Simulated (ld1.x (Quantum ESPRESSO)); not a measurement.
**Scattering properties, RRKJ potential for Re (Z = 75)**

- Element: Re (Z = 75)
- Generator: ld1.x (Quantum ESPRESSO) 7.5
- Type: norm-conserving RRKJ (Kleinman–Bylander form)
- Functional: PBE
- Relativity: scalar-relativistic
- Frozen core: [Xe] 4f14
- Valence charge: 7
- Reference configuration: 5d5 6s2 6p0
- Partial waves: 6s (bound): rc 2.50 bohr; 6p (bound, empty): rc 3.70 bohr; 5d (bound): rc 1.85 bohr
- Local potential: all-electron potential smoothed inside 1.85 bohr (lloc = -2)
- Core correction: none
- rho0: 0.02

The phase is arctan(r·u′/u) with u = r·R(r), unwrapped; energies in Ry, scanned from -2 to 5 Ry. A pole is an energy at which the radial function vanishes at the test radius. The pseudo phase is shifted by a multiple of π to meet the all-electron one at the reference energy, and phase errors are pseudo minus all-electron; the curves can meet again beyond the range given. Levels narrower than the energy grid can be missing from the lists of poles. Where the grid stepped over a known ghost or core level, its pole and its step of π were put in at the level’s energy.

| channel | radius (bohr) | reference energy (Ry) | poles, all-electron | poles, pseudo | unbroken range about the reference energy with phases within 0.05 rad | phase error 1 Ry above the reference energy (rad) |
| --- | --- | --- | --- | --- | --- | --- |
| s | 4.01 | -0.44 | -0.10, 3.17 | -0.48, -0.08, 3.35 | -0.5 to 0.8 | +0.022 |
| p | 4.01 | -0.10 | 0.67, 4.21 | 0.62, 1.59, 4.69 | below 0.9 | -0.042 |
| d | 4.01 | -0.39 | -0.33, 2.06 | -0.33, 2.07 | below 3.5 | +0.005 |

Note: ghost state, extra bound levels that the all-electron valence spectrum of the same l lacks: s at -6.5 eV. A true bound ghost makes a file unfit for plane-wave use.

Phases in the p channel:

```json
{"E (Ry)": "-2.00", "all-electron": "1.380", "pseudo": "1.380"}
{"E (Ry)": "-1.52", "all-electron": "1.346", "pseudo": "1.345"}
{"E (Ry)": "-1.04", "all-electron": "1.281", "pseudo": "1.280"}
{"E (Ry)": "-0.56", "all-electron": "1.102", "pseudo": "1.101"}
{"E (Ry)": "-0.08", "all-electron": "-0.362", "pseudo": "-0.362"}
{"E (Ry)": "0.40", "all-electron": "-1.455", "pseudo": "-1.463"}
{"E (Ry)": "0.88", "all-electron": "-1.631", "pseudo": "-1.669"}
{"E (Ry)": "1.36", "all-electron": "-1.758", "pseudo": "-4.144"}
{"E (Ry)": "1.84", "all-electron": "-2.027", "pseudo": "-4.829"}
{"E (Ry)": "2.32", "all-electron": "-3.693", "pseudo": "-5.099"}
{"E (Ry)": "2.80", "all-electron": "-4.458", "pseudo": "-6.866"}
{"E (Ry)": "3.28", "all-electron": "-4.604", "pseudo": "-7.617"}
{"E (Ry)": "3.76", "all-electron": "-4.671", "pseudo": "-7.752"}
{"E (Ry)": "4.24", "all-electron": "-4.715", "pseudo": "-7.814"}
{"E (Ry)": "4.72", "all-electron": "-4.754", "pseudo": "-7.856"}
```

Run time: the calculation behind this needed 1.8 s (wall time) on one thread (processor not recorded).
